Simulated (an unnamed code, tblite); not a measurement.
Removing an electron: TaS(NMe2)3 (C₆H₁₈N₃STa). The state is a singlet with charge 0. Geometry: PBE-D4/def2-SVP. The unnamed code, gas phase; energy differences of separate SCF runs; the oxidised species was run as a doublet alone.

```xyz
29

Ta    0.725    0.264    0.457
S     2.503    0.927    1.587
N     1.157    0.011   -1.483
C     0.125    0.091   -2.502
C     2.488   -0.186   -2.040
H     0.306    0.937   -3.209
H    -0.877    0.250   -2.052
H     0.075   -0.844   -3.110
H     3.245   -0.225   -1.235
H     2.544   -1.137   -2.622
H     2.764    0.643   -2.735
N    -0.749    1.615    0.585
C    -2.140    1.236    0.408
C    -0.586    3.022    0.925
H    -2.739    1.416    1.333
H    -2.237    0.159    0.160
H    -2.622    1.815   -0.416
H     0.484    3.265    1.069
H    -0.990    3.681    0.120
H    -1.128    3.278    1.867
N     0.025   -1.474    1.166
C     0.274   -2.006    2.498
C    -0.753   -2.375    0.335
H    -0.682   -2.187    3.046
H     0.887   -1.301    3.091
H     0.819   -2.980    2.451
H    -0.924   -1.949   -0.675
H    -0.239   -3.357    0.196
H    -1.753   -2.588    0.784
```

In the def2 sets Ta takes a core potential; there is no spin–orbit coupling. The xTB rows come from tblite. Single mean-field runs in def2-TZVP are fitted with def2-universal-jkfit.

Problem. Estimate orbital energies and vertical ionisation energies at: GFN1-xTB; GFN2-xTB; PBE-D4/def2-TZVP; B97M-V/def2-TZVP; PBE0-D4/def2-TZVP.

Solution. 
| level | −HOMO (eV) | vertical IE (eV) | −LUMO (eV) | HOMO–LUMO gap (eV) |
| --- | --- | --- | --- | --- |
| GFN1-xTB | 9.80 | 12.11 | 7.40 | 2.40 |
| GFN2-xTB | 9.49 | 11.67 | 7.04 | 2.45 |
| PBE-D4/def2-TZVP | 4.96 | 7.13 | 1.43 | 3.53 |
| B97M-V/def2-TZVP | 5.33 | 7.36 | 1.30 | 4.03 |
| PBE0-D4/def2-TZVP | 6.15 | 7.51 | 0.66 | 5.50 |

Relaxing the oxidised species (PBE-D4/def2-SVP) changes its energy by -0.14 eV at PBE-D4/def2-TZVP, so the adiabatic ionisation energy to this nearest minimum is 6.99 eV. At PBE0-D4/def2-TZVP it is 7.35 eV.    Raw xTB energy differences between charge states are shifted by several eV; the methods need an empirical correction for them.

Wall-clock times with 29 atoms in the input: PBE-D4/def2-TZVP single point in the unnamed code (3 runs), 7 to 15 s each on one NVIDIA H100 GPU, with 2 threads; PBE0-D4/def2-TZVP single point in the unnamed code (2 runs), 9 to 11 s each on one NVIDIA H100 GPU, with 2 threads; B97M-V/def2-TZVP single point in the unnamed code (2 runs), 12 to 26 s each on one NVIDIA H100 GPU, with 2 threads. They ran on 2 threads of AMD EPYC 7R13, plus one NVIDIA H100 GPU. Each time covers all that its run computed. The hosts and some GPUs were shared, and the unnamed code was a development build.
